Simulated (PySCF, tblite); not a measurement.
Compound: C₄H₁₃NSeSi.
SMILES: `CC(C)[Si@](C)(N)[SeH]`

Jobs on this species (20 atoms, 92 electrons) with PySCF (density fitting) and tblite. Hardware of each: Arm Neoverse V2, one thread, no GPU (shared host). Other jobs ran on the host; a repeat could differ by tens of per cent or more.

```csv
level and settings,work,basis functions,SCF cycles,wall time
GFN2-xTB,L-BFGS relaxation,–,–,–
GFN2-xTB,Hessian by finite differences,–,–,–
PBE0/pcSseg-1,"shieldings, charges and field gradients",215,?,?
```

Q: Fill in the missing figures.

A: 
- PBE0/pcSseg-1; shieldings, charges and field gradients: 45 s, 11 SCF cycles

---

Species: C5H8BCl2N.
SMILES: `C/C=C(/C=N/C)B(Cl)Cl`

Jobs on this species (17 atoms, 84 electrons) with PySCF (density fitting) and tblite. Hardware of each: one thread of an Arm Neoverse N1, on a shared host. The host was shared with other jobs, so the times are rough.

```csv
level and settings,work,basis functions,SCF cycles,wall time
GFN2-xTB,Hessian by finite differences,–,–,–
PBE0/pcSseg-1,"shieldings, charges and field gradients",207,14,73 s
GFN2-xTB,L-BFGS relaxation,–,–,–
```

Q: Fill in the missing figures.

A: 

---

Compound: C5H10B2F2S.
Numbering: `[BH2:1]/[C:2](=[CH:3]/[S:4][CH3:5])[CH2:6][CH2:7][B:8]([F:9])[F:10]` (hydrogens: H11, H12 on B1; H13 on C3; H14, H15, H16 on C5; H17, H18 on C6; H19, H20 on C7)

Jobs on this species (20 atoms, 84 electrons) with PySCF (density fitting) and tblite. Hardware of each: an Arm Neoverse V1 with one thread (shared host). Times come from a shared host and carry two figures at best.

```tsv
level and settings	work	basis functions	SCF cycles	wall time
PBE0/pcSseg-1	shieldings, charges and field gradients	227	?	?
GFN2-xTB	L-BFGS relaxation	–	–	–
GFN2-xTB	Hessian by finite differences	–	–	–
```

Q: Fill in the missing figures.

A: 
- PBE0/pcSseg-1; shieldings, charges and field gradients: 54 s, 14 SCF cycles

---

Species: C₅H₆BrFSi.
SMILES: `C#C[Si@](F)(Br)C(=C)C`

Jobs on this species (14 atoms, 94 electrons) with PySCF (density fitting) and tblite. Hardware of each: an Arm Neoverse N1 with one thread, shared host. Times come from a shared host and carry two figures at best.

| level and settings | work | basis functions | SCF cycles | wall time |
| --- | --- | --- | --- | --- |
| PBE0/pcSseg-1 | shieldings, charges and field gradients | 197 | ? | ? |
| GFN2-xTB | L-BFGS relaxation | – | – | – |
| CAM-B3LYP/def2-SVPD | 8 singlets by full TDDFT, 3 Tamm–Dancoff triplets, polarisability, density and orbital grids written | 236 | 12 | 2.4 min |
| GFN2-xTB | Hessian by finite differences | – | – | – |

Q: Fill in the missing figures.

A: 
- PBE0/pcSseg-1; shieldings, charges and field gradients: 65 s, 13 SCF cycles
